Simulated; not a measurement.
Input (wB97X/def2-TZVPD) for a single point on singlet BiF3 at a trigonal planar (D3h) geometry, which is a symmetry-held structure and not the molecule's pyramidal (C3v) minimum:

Input:
```yaml
crystal:
  periodic: [false, false, false]
  atoms:
    - {symbol: Bi, position_ang: [-0.00000000, 0.00000000, -0.00000000]}
    - {symbol: F, position_ang: [-1.76855758, -1.28239615, 0.00432289]}
    - {symbol: F, position_ang: [-0.22619998, 2.17255446, -0.03457102]}
    - {symbol: F, position_ang: [1.99475756, -0.89015832, 0.03024813]}
basis:
  gaussian:
    orbitals: def2-TZVPD
hamiltonian:
  xc: {name: wB97X}
```

Output:

```
WARN dft: RAYON_NUM_THREADS=1 ignored (pool sized by the plan → 1); use --threads N
Functional definition: wB97X
integrals: 0.11 GiB planned
1016 factors; their error is unknown
integrals: 0.15 GiB planned
300 factors; integrals over basis functions are off by at most 2.1e-5 eV
mean field: 0.91 GiB planned
mean field evaluation 1: about -13986.1578 eV, gradient 7.3e1 eV
mean field evaluation 2: about -13969.8618 eV, gradient 1.3e2 eV
mean field evaluation 4: about -13994.9745 eV, gradient 1.2e0 eV
mean field evaluation 8: about -13995.0565 eV, gradient 1.8e-1 eV
mean field evaluation 16: about -13995.0566 eV, gradient 1.8e-5 eV
mean field -13995.05656371 eV, -514.3088425263 hartree, gradient 1.8e-5 eV, S^2 0.000000; 0 other end points of the search recorded, 0 dependent functions left out
reference -13995.05651330 eV, -514.3088406737 hartree; 25, 25 occupied and 151, 151 virtual orbitals, 1016 factors
Total energy: -13995.05651330 eV, -514.3088406737 hartree
```
